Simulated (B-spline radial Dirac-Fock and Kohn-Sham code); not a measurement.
The computed values come from an atomic code on a B-spline grid: relaxed Dirac-Fock hole states (ΔSCF) with Breit and QED corrections and a finite nucleus. Free neutral atoms.

**Question.** Order these X-ray lines by photon energy, lowest first.
A. Md Lα2
B. Fm Lγ1
C. U Lγ1
D. Ag Kβ3
E. U Lγ6
F. In Kβ1

**Answer.** A (16463.9 eV), C (20163.3 eV), E (20842.3 eV), D (24907.7 eV), B (25569.7 eV), F (27271.9 eV).
